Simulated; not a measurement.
Reactions of `[CH3][SnH]([CH3])[Cl]`.

Computed with an electronic-structure code on PBE0-D4/def2-TZVP structures; ΔE is electronic, products minus reactants. CCSD(T)/CBS adds triple-zeta CCSD(T) − MP2 to the extrapolated MP2 energy (def2 sets, frozen cores). This one scheme is used for every species, atoms too. For atomizations the MP2-based limit and the directly extrapolated one differ by several kJ/mol either way, and by 10 to 25 for some Ge, Se and Sn compounds, so smaller differences from it don't rank the levels. Open shells (•) are unrestricted, without spin–orbit coupling. Spin–orbit coupling would lower the free atoms: a little for C, Cl; strongly for Sn. Elements past krypton have def2 core potentials. For Ge, Sn outer-core shells are correlated without core-valence functions, so the limit isn't a true one: a few kJ/mol of doubt a bond, and 10 to 20 or more in all where bonds break to atoms. Scalar relativity is left out up to krypton. One conformer a species, not always the lowest.

```csv
reaction,MP2/CBS(def2) (kcal/mol),CCSD(T)/CBS(def2) (kcal/mol)
`[CH3][SnH]([CH3])[Cl]` + H–F → `[CH3][SnH]([F])[Cl]` + CH₄,-16.5,-17.6
`[CH3][SnH]([CH3])[Cl]` + `[AlH3]` → `[CH3][SnH]([CH3])[AlH2]` + HCl,17.5,16.4
`[CH3][SnH]([CH3])[Cl]` + `OC(O)(O)S` → `COC(O)(O)S` + `[CH3][SnH2][Cl]`,22.7,20.6
`[CH3][SnH]([CH3])[Cl]` → CH₄ + `[CH3][Sn][Cl]`,2.4,2.6
`[CH3][SnH]([CH3])[Cl]` + `C#[C][Ge]([F])([F])[F]` → `C#[C][SnH]([CH3])[CH3]` + `[F][Ge]([F])([F])[Cl]`,9.4,9.4
`[CH3][SnH]([CH3])[Cl]` + `O[SiH3]` → `[CH3][SnH]([Cl])[O][SiH3]` + CH₄,-15.2,-15.5
`[CH3][SnH]([CH3])[Cl]` + NH₃ → `[CH3][SnH]([CH3])[NH2]` + HCl,27.4,26.7
`[CH3][SnH]([CH3])[Cl]` → 2 C• + Cl• + 7 H• + Sn•,888.1,886.6
`[CH3][SnH]([CH3])[Cl]` + `BO[SiH3]` → `[CH3][SnH]([Cl])[O][SiH3]` + `BC`,18.7,18.3
`[CH3][SnH]([CH3])[Cl]` + `C#CC1C=C1C` → `C#[C][SnH]([CH3])[Cl]` + `CC1=CC1C`,1.0,0.2
```

Largest T1 diagnostic: 0.013, for `[CH3][Sn][Cl]`.

Wall times of runs on species here (2 to 13 atoms): PBE0-D4/def2-TZVP relaxation (23 runs), 0.65 s to 2.2 min each on 2 to 4 threads, plus one NVIDIA H100 GPU for 2 of the runs; PBE0-D4/def2-TZVP vibrational analysis (19 runs), 1.2 s to 5.1 min each on 2 to 4 threads, plus one NVIDIA H100 GPU for one of the runs. They ran on various AMD EPYC, Arm Neoverse and Intel Xeon processors (where recorded). Some hosts and some GPUs were shared with other jobs. The program was a development build.
